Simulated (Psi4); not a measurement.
H$_{4}$Al$_{2}$F$_{2}$O$_{4}$, singlet, at a GFN2-xTB geometry (such geometries of metal compounds can be far from the true shape); PBE0/STO-3G run with Psi4 1.11.

Here is a job for Psi4.
```
memory 2 GB

molecule mol {
0 1
Al    1.358020    0.016344   -0.020348
Al   -1.358020   -0.016344    0.020348
F    -0.014347    1.198375    0.005026
O     2.078310    0.018844    1.439716
H     2.366784    0.018540    2.335719
O     2.099921    0.031324   -1.474363
H     2.179782    0.036220   -2.413604
F     0.014347   -1.198375   -0.005026
O    -2.099921   -0.031324    1.474363
H    -2.179782   -0.036220    2.413604
O    -2.078310   -0.018844   -1.439716
H    -2.366784   -0.018540   -2.335719
}

set {
  basis sto-3g
  reference rks
  scf_type pk
  puream true
  d_convergence 1e-8
  dft_radial_points 99
  dft_spherical_points 590
}

energy('pbe0')
print_variables()
```

What the program printed (banner, timings and long lists left out):

```
   => Loading Basis Set <=

    Name: STO-3G
    Role: ORBITAL
    Keyword: BASIS

         ---------------------------------------------------------
                                   SCF
               by Justin Turney, Rob Parrish, Andy Simmonett
                          and Daniel G. A. Smith
                              RKS Reference
         ---------------------------------------------------------

  ==> Geometry <==

    Molecular point group: ci
    Full point group: Ci

    Geometry (in Angstrom), charge = 0, multiplicity = 1:

       Center              X                  Y                   Z               Mass
    ------------   -----------------  -----------------  -----------------  -----------------
         AL           1.358020000000     0.016344000000    -0.020348000000    26.981538530000
         AL          -1.358020000000    -0.016344000000     0.020348000000    26.981538530000
         F           -0.014347000000     1.198375000000     0.005026000000    18.998403162730
         O            2.078310000000     0.018844000000     1.439716000000    15.994914619570
         H            2.366784000000     0.018540000000     2.335719000000     1.007825032230
         O            2.099921000000     0.031324000000    -1.474363000000    15.994914619570
         H            2.179782000000     0.036220000000    -2.413604000000     1.007825032230
         F            0.014347000000    -1.198375000000    -0.005026000000    18.998403162730
         O           -2.099921000000    -0.031324000000     1.474363000000    15.994914619570
         H           -2.179782000000    -0.036220000000     2.413604000000     1.007825032230
         O           -2.078310000000    -0.018844000000    -1.439716000000    15.994914619570
         H           -2.366784000000    -0.018540000000    -2.335719000000     1.007825032230

  Running in ci symmetry.

  Rotational constants: A =      0.07910  B =      0.03710  C =      0.03019 [cm^-1]
  Rotational constants: A =   2371.45200  B =   1112.34055  C =    905.21741 [MHz]
  Nuclear repulsion =  600.159584439628020

  Charge       = 0
  Multiplicity = 1
  Electrons    = 80
  Nalpha       = 40
  Nbeta        = 40

  ==> Algorithm <==

  SCF Algorithm Type is PK.
  DIIS enabled.
  MOM disabled.
  Fractional occupation disabled.
  Guess Type is SAD.
  Energy threshold   = 1.00e-06
  Density threshold  = 1.00e-08
  Integral threshold = 1.00e-12

  ==> Primary Basis <==

  Basis Set: STO-3G
    Blend: STO-3G
    Number of shells: 32
    Number of basis functions: 52
    Number of Cartesian functions: 52
    Spherical Harmonics?: true
    Max angular momentum: 1

  ==> DFT Potential <==

   => LibXC <=

    Version 7.1.2
    S. Lehtola, C. Steigemann, M. J. T. Oliveira, and M. A. L. Marques,  SoftwareX 7, 1–5 (2018) (10.1016/j.softx.2017.11.002)

   => Composite Functional: PBE0 <=

    PBE0 Hyb-GGA Exchange-Correlation Functional

    C. Adamo and V. Barone,  J. Chem. Phys. 110, 6158 (1999) (10.1063/1.478522)
    M. Ernzerhof and G. E. Scuseria,  J. Chem. Phys. 110, 5029 (1999) (10.1063/1.478401)

    Deriv               =              1
    GGA                 =           TRUE
    Meta                =          FALSE

    Exchange Hybrid     =           TRUE
    MP2 Hybrid          =          FALSE

   => Exchange Functionals <=

    0.7500   Perdew, Burke & Ernzerhof

   => Exact (HF) Exchange <=

    0.2500               HF

   => Correlation Functionals <=

    1.0000   Perdew, Burke & Ernzerhof

   => LibXC Density Thresholds  <==

    XC_HYB_GGA_XC_PBEH:  1.00E-15

   => Molecular Quadrature <=

    Radial Scheme          =       TREUTLER
    Pruning Scheme         =           NONE
    Nuclear Scheme         =       TREUTLER

    Blocking Scheme        =         OCTREE
    BS radius alpha        =              1
    Pruning alpha          =              1
    Radial Points          =             99
    Spherical Points       =            590
[...]
      Number of primitives:             96
      Number of atomic orbitals:        52
      Number of basis functions:        52

      Integral cutoff                 1.00e-12
      Number of threads:                 1

  Performing in-core PK
  Using 1900262 doubles for integral storage.
  We computed 103851 shell quartets total.
  Whereas there are 139656 unique shell quartets.

  ==> DiskJK: Disk-Based J/K Matrices <==

    J tasked:                  Yes
    K tasked:                  Yes
    wK tasked:                  No
    Schwarz Cutoff:          1E-12

  Minimum eigenvalue in the overlap matrix is 3.2198564155E-01.
  Reciprocal condition number of the overlap matrix is 1.7048575886E-01.
    Using symmetric orthogonalization.

  ==> Pre-Iterations <==

  SCF Guess: Superposition of Atomic Densities via on-the-fly atomic UHF (no occupation information).

   -------------------------
    Irrep   Nso     Nmo
   -------------------------
     Ag        26      26
     Au        26      26
   -------------------------
    Total      52      52
   -------------------------

  ==> Iterations <==

                        Total Energy        Delta E     RMS |[F,P]|

   @RKS iter SAD:  -971.33997120647552   -9.71340e+02   0.00000e+00
   @RKS iter   1:  -974.20889537549931   -2.86892e+00   1.60646e-02 ADIIS/DIIS
   @RKS iter   2:  -974.28721138300102   -7.83160e-02   1.39432e-02 ADIIS/DIIS
   @RKS iter   3:  -974.44322780589971   -1.56016e-01   1.71518e-03 ADIIS/DIIS
   @RKS iter   4:  -974.44615810219693   -2.93030e-03   2.95981e-04 ADIIS/DIIS
   @RKS iter   5:  -974.44624303516582   -8.49330e-05   3.15940e-05 DIIS
   @RKS iter   6:  -974.44624403239152   -9.97226e-07   5.55211e-06 DIIS
   @RKS iter   7:  -974.44624405625837   -2.38668e-08   2.26579e-06 DIIS
   @RKS iter   8:  -974.44624406084085   -4.58249e-09   1.34897e-07 DIIS
   @RKS iter   9:  -974.44624406085734   -1.64846e-11   4.72846e-09 DIIS
  Energy and wave function converged.

  ==> Post-Iterations <==

   Electrons on quadrature grid:
      Ntotal   =   79.9999911727 ; deviation = -8.827e-06

    Orbital Energies [Eh]
    ---------------------

    Doubly Occupied:

[...]
      20Ag    -0.097994

    Virtual:

[...]
    Final Occupation by Irrep:
             Ag    Au
    DOCC [    20,   20 ]
    NA   [    20,   20 ]
    NB   [    20,   20 ]

  @RKS Final Energy:  -974.44624406085734

   => Energetics <=

    Nuclear Repulsion Energy =            600.1595844396280199
    One-Electron Energy =               -2563.2458164480167397
    Two-Electron Energy =                1060.3332211699175787
    DFT Exchange-Correlation Energy =     -71.6932332223861266
    Empirical Dispersion Energy =           0.0000000000000000
    VV10 Nonlocal Energy =                  0.0000000000000000
    Total Energy =                       -974.4462440608573388

Computation Completed

Properties will be evaluated at   0.000000,   0.000000,   0.000000 [a0]

Properties computed using the SCF density matrix

 Multipole Moments:

 ------------------------------------------------------------------------------------
     Multipole            Electronic (a.u.)      Nuclear  (a.u.)        Total (a.u.)
 ------------------------------------------------------------------------------------

 L = 1.  Multiply by 2.5417464519 to convert [e a0] to [Debye]
 Dipole X            :          0.0000000            0.0000000            0.0000000
 Dipole Y            :          0.0000000            0.0000000            0.0000000
 Dipole Z            :          0.0000000           -0.0000000           -0.0000000
 Magnitude           :                                                    0.0000000

 ------------------------------------------------------------------------------------

  Variable Map:
  ----------------------------------------------------------------------------
[...]
  Array Variable Map:
  ----------------------------------------------------------------------------
[...]
[...]
```
